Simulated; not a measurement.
Consider the formal exchange of groups at a Ga–C bond: `O[C]1([GaH2])C=N1` + `OB(Cl)CF` → `FC[B](Cl)[GaH2]` + `OC1(O)C=N1`.

Isolated molecules relaxed with PBE0-D4/def2-TZVP; ΔE leaves out vibrations. CBS: MP2 limit from def2 TZ/QZ plus the TZ coupled-cluster correction, frozen cores. Functionals use def2-TZVPP. For Ga outer-core shells are correlated without core-valence functions, which leaves a few kJ/mol of doubt a bond. Scalar relativity is left out up to krypton. Each species was taken in one conformer, which may not be the lowest.

| level | ΔE (kJ/mol) |
| --- | --- |
| r2SCAN | 155.9 |
| LC-ωPBE | 148.4 |

(1) What does CCSD(T)/CBS give? (An estimate is asked.)

Largest T1 diagnostic among the species: 0.013.

Answers

(1) The program gave: +161.8 kJ/mol. The listed levels differ from it by -5.9, -13.4 kJ/mol.

In def2-TZVPP, CCSD(T) changes the Hartree–Fock value by +9.9 kJ/mol (the triples alone add +2.3 kJ/mol) and MP2 changes it by +21.5 kJ/mol. From BLYP to BHLYP (50 % exact exchange), in def2-TZVPP and without D4, ΔE moves by −3.0 kJ/mol.

CCSD(T)/CBS has its own doubt, a few kJ/mol and more with outer-core shells, so smaller differences from it don't rank the levels.

Wall times of runs on species here (8 to 9 atoms): LC-wPBE/def2-TZVPP single point (4 runs), 1.8 to 5.5 s each; CCSD(T)/def2-TZVPP single point (4 runs), 37 s to 3.6 min each. They ran on 2 to 4 threads of various Arm Neoverse and Intel Xeon processors. The hosts were shared, so the times are rough. The program was a development build.
